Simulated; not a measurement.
Molecule: KOH, net charge 0, triplet state. SMILES of the parent species: [OH][K]
Geometry from a B3LYP-D3(BJ)/def2-TZVP optimisation:
```xyz
3

K     -0.7054    -0.2815    -0.5749
O      1.4810     0.4859     1.2020
H      1.5548     1.4605     1.3072
```
Charge 0, spin multiplicity 3.

Give the harmonic wavenumbers at B3LYP-D3(BJ)/def2-TZVP (finite differences of forces, unscaled).

120, 207, 3548 cm⁻¹. Zero-point energy 5.5 kcal/mol.

From these and the geometry, give the ideal-gas thermochemistry at 298.15 K and 1 atm (rigid rotor, harmonic oscillator).

Point group Cs, rotational symmetry number 1. Rotational constants 656.6, 4.917, 4.881 GHz. S(trans) 38.00, S(rot) 20.55, S(vib) 5.17, S(elec, spin only) 2.18, S 65.9 cal/(mol K). H(298) - H(0) 3.15 kcal/mol; G - E(el) -11.0 kcal/mol.
